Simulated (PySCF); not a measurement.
Compound: C4H9FOS.
Z-matrix (Å and degrees, PBE0-D3(BJ)/def2-SVP geometry), rows numbered from 1:
```
C 
C   1  1.5099
F   2  1.3900  1  108.50
C   2  1.5116  1  113.57  3   120.92
S   4  1.8405  2  112.11  1   159.53
C   5  1.8126  4   99.16  2    72.52
O   5  1.5057  4  105.03  2   -37.23
H   1  1.1007  2  111.04  3   -64.15
H   1  1.0994  2  109.72  3    55.67
H   1  1.0997  2  110.63  3   175.04
H   2  1.1051  1  111.13  3  -117.69
H   4  1.1012  2  112.22  1   -76.19
H   4  1.1005  2  110.04  1    44.96
H   6  1.0996  5  109.87  4    67.41
H   6  1.0966  5  109.54  4   -55.08
H   6  1.0983  5  105.11  4  -174.14
```

Level of theory: wB97X-D/pcSseg-1 in PySCF (dipole) on a PBE0-D3(BJ)/def2-SVP geometry, gas phase.

Masses are those of the commonest isotopes; rigid-rotor values at the optimised geometry. The values belong to one conformer with, in the numbering `[CH3:1][C@@H:2]([F:3])[CH2:4][S@:5]([CH3:6])=[O:7]`, C1–C2–C4–S5 160°, C2–C4–S5–C6 73°.

Task: Give the principal moments of inertia and the rotational constants in GHz.

Result: Ia = 139.20, Ib = 354.20, Ic = 404.91 u·Å²; 505379 MHz·u·Å²/I gives 3631, 1427 and 1248 MHz, that is A = 3.6307, B = 1.4268, C = 1.2481 GHz.

Task: Classify the top.

Result: An asymmetric top; Ray's κ = -0.850.

Task: What does the inertial defect say?

Result: Not planar: Δ = Ic − Ia − Ib = -88.49 u·Å². For a rigid frame Δ = −2 Σ m c², so Σ m c² = 44.24 u·Å² lies off the ab plane: 9.30 from hydrogen and 34.95 from heavier atoms. The atom farthest from that plane is 1.78 Å away.

Task: Give the other two planar moments, Paa and Pbb, and the rms extents of the mass along the axes.

Result: Paa = Σ m a² = (Ib + Ic − Ia)/2 = 309.95 and Pbb = Σ m b² = (Ia + Ic − Ib)/2 = 94.95 u·Å². With the mass M = 124.04 u, the rms extents √(P/M) along a, b and c are 1.58, 0.87, 0.60 Å.

Task: Give the coordinates in the principal-axis frame, origin at the centre of mass.

Result: The sense of each axis is arbitrary; atoms in the order of the calculation.
```json
{"atom": "C1", "mass (u)": "12.000", "a (Å)": "-2.718", "b (Å)": "-0.669", "c (Å)": "0.077"}
{"atom": "C2", "mass (u)": "12.000", "a (Å)": "-1.327", "b (Å)": "-0.151", "c (Å)": "-0.199"}
{"atom": "F3", "mass (u)": "18.998", "a (Å)": "-1.397", "b (Å)": "1.225", "c (Å)": "-0.384"}
{"atom": "C4", "mass (u)": "12.000", "a (Å)": "-0.343", "b (Å)": "-0.440", "c (Å)": "0.912"}
{"atom": "S5", "mass (u)": "31.972", "a (Å)": "1.401", "b (Å)": "-0.359", "c (Å)": "0.331"}
{"atom": "C6", "mass (u)": "12.000", "a (Å)": "1.556", "b (Å)": "1.436", "c (Å)": "0.131"}
{"atom": "O7", "mass (u)": "15.995", "a (Å)": "1.377", "b (Å)": "-0.939", "c (Å)": "-1.059"}
{"atom": "H8", "mass (u)": "1.008", "a (Å)": "-3.112", "b (Å)": "-0.260", "c (Å)": "1.020"}
{"atom": "H9", "mass (u)": "1.008", "a (Å)": "-3.393", "b (Å)": "-0.373", "c (Å)": "-0.739"}
{"atom": "H10", "mass (u)": "1.008", "a (Å)": "-2.717", "b (Å)": "-1.767", "c (Å)": "0.142"}
{"atom": "H11", "mass (u)": "1.008", "a (Å)": "-0.917", "b (Å)": "-0.586", "c (Å)": "-1.128"}
{"atom": "H12", "mass (u)": "1.008", "a (Å)": "-0.482", "b (Å)": "0.229", "c (Å)": "1.776"}
{"atom": "H13", "mass (u)": "1.008", "a (Å)": "-0.452", "b (Å)": "-1.481", "c (Å)": "1.251"}
{"atom": "H14", "mass (u)": "1.008", "a (Å)": "1.510", "b (Å)": "1.927", "c (Å)": "1.113"}
{"atom": "H15", "mass (u)": "1.008", "a (Å)": "0.763", "b (Å)": "1.801", "c (Å)": "-0.533"}
{"atom": "H16", "mass (u)": "1.008", "a (Å)": "2.545", "b (Å)": "1.590", "c (Å)": "-0.322"}
```

Task: List the rotational levels J(Ka,Kc) to J = 2 (cm⁻¹).

Result: Above 0(0,0):
J = 1: 1(0,1) 0.0892, 1(1,1) 0.1627, 1(1,0) 0.1687
J = 2: 2(0,2) 0.2673, 2(1,2) 0.3352, 2(1,1) 0.3531, 2(2,1) 0.5737, 2(2,0) 0.5740
The levels of one J sum to (2J + 1)J(J + 1)(A + B + C)/3.

Task: Which lines would a microwave search look for?

Result: The dipole components are |μa| = 1.34 D, |μb| = 0.75 D, |μc| = 3.13 D. Intensities carry the squares of the components, which stand as 0.18 : 0.06 : 1.00 (a : b : c). Some of the stronger lines:

```tsv
type	branch	J(Ka,Kc)	MHz	lower level (cm⁻¹)
a	Q	2(1,1) ← 2(1,2)	536	0.335
c	Q	4(1,4) ← 4(0,4)	1528	0.887
a	Q	4(1,3) ← 4(1,4)	1784	0.938
c	Q	1(1,1) ← 1(0,1)	2204	0.089
a	R	2(0,2) ← 1(0,1)	5339	0.089
c	Q	2(2,1) ← 2(1,1)	6612	0.353
a	R	3(1,3) ← 2(1,2)	7751	0.335
c	R	2(1,1) ← 1(0,1)	7911	0.089
a	R	3(0,3) ← 2(0,2)	7983	0.267
a	R	3(2,2) ← 2(2,1)	8025	0.574
a	R	4(1,4) ← 3(1,3)	10323	0.594
a	R	4(0,4) ← 3(0,3)	10598	0.534
a	R	4(3,2) ← 3(3,1)	10720	1.224
c	R	3(1,2) ← 2(0,2)	10858	0.267
c	R	4(1,3) ← 3(0,3)	13910	0.534
c	R	4(2,2) ← 3(1,2)	17196	0.630
c	R	3(3,0) ← 2(2,0)	19487	0.574
```

Not checked by PBE0-D3(BJ)/def2-SVP frequencies. Zero-point vibration and centrifugal distortion are left out. A rigid rotor knows nothing of internal rotation, which can split or shift real lines.

Rough CPU time on one thread of a shared machine: about 40 s. This is the wB97X-D/pcSseg-1 job that gave the dipole, with the shieldings it also computed.

Run time: the wB97X-D/pcSseg-1 NMR shielding run behind this (16 atoms in its input) took 45 s on one thread (processor not recorded).
